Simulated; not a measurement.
Species: Db III. Configuration: [Rn] 5f14 6d2 7s1.

Method: scalar-relativistic Kohn-Sham, PBEsol, spin-polarised, spherical densities, finite nucleus; open shells are filled with parallel spins first (spin-orbit coupling, left out, can overturn this in heavy ions); Fermi nuclear charge, rms radius 5.96 fm (estimated from 0.836 A^(1/3) + 0.57 fm); computed with a radial shooting solver on a logarithmic mesh with Libxc functionals.

Energy parts (eV):
total: -1073176.45
kinetic: 1350520.84
electron-nucleus: -2796209.47
Hartree: 388677.65
exchange-correlation: -16165.47

Orbitals (lengths in bohr, moments of r in powers of bohr; r(max) is where P^2 peaks):
orbital  occ.  eigenvalue (eV)   <1/r>    r(max)
1s up       1        -161596.2   159.6  0.006216
1s down     1        -161596.2   159.6  0.006216
2s up       1        -31907.09   37.72   0.03881
2s down     1        -31907.04   37.72   0.03881
2p up       3        -25017.20   28.72   0.03477
2p down     3        -25017.16   28.72   0.03477
3s up       1        -8399.222   13.66    0.1112
3s down     1        -8399.207   13.66    0.1112
3p up       3        -6540.678   11.19    0.1176
3p down     3        -6540.663   11.19    0.1176
3d up       5        -5250.762   10.19   0.09689
3d down     5        -5250.732   10.19   0.09689
4s up       1        -2315.297   5.989    0.2464
4s down     1        -2315.258   5.989    0.2464
4p up       3        -1711.887   5.038    0.2704
4p down     3        -1711.848   5.038    0.2704
4d up       5        -1220.385   4.531    0.2728
4d down     5        -1220.340   4.531    0.2728
4f up       7        -739.6113   4.186    0.2315
4f down     7        -739.5705   4.186    0.2315
5s up       1        -568.2669   2.805    0.4961
5s down     1        -568.1839   2.805    0.4961
5p up       3        -371.4243   2.347    0.5604
5p down     3        -371.3514   2.347    0.5604
5d up       5        -198.6799   1.983    0.6209
5d down     5        -198.5989   1.983    0.6209
6s up       1        -101.6067   1.206     1.022
6s down     1        -101.1075   1.212     1.021
6p up       3         -54.7861  0.9200     1.250
6p down     3         -53.6863  0.9304     1.244
5f up       7         -41.1082   1.463    0.7222
5f down     7         -40.8205   1.470    0.7217
7s up       1         -21.5578  0.4619     2.458
6d up       2         -19.5283  0.5854     1.767
7s down     0         -19.2100  0.4587     2.463
6d down     0         -17.4529  0.5958     1.729
7p up       0         -13.2232  0.3469     3.239

The highest occupied level is 6d up at -19.528 eV. The density falls to 0.001 e/bohr^3 at r = 4.07 bohr. The spin density at the nucleus is 796.2 e/bohr^3 (1s 2.4, 2s -1.5, 3s 1.1, 4s 0.9, 5s 1.2, 6s -57.5, 7s 849.7). Spin moment in Bohr magnetons: 3. The electron density at the nucleus is 2.133e+07 e/bohr^3 (large components only). For comparison, the ionisation energy in NIST's Atomic Spectra Database is 23 eV (theoretical). In exact Kohn-Sham theory the highest level is minus the ionisation energy, but local and semilocal functionals leave it too shallow, through self-interaction and a potential that decays too fast; potentials with the right tail come closer.

Run time: the calculation behind this took 0.38 s on one thread (processor not recorded).
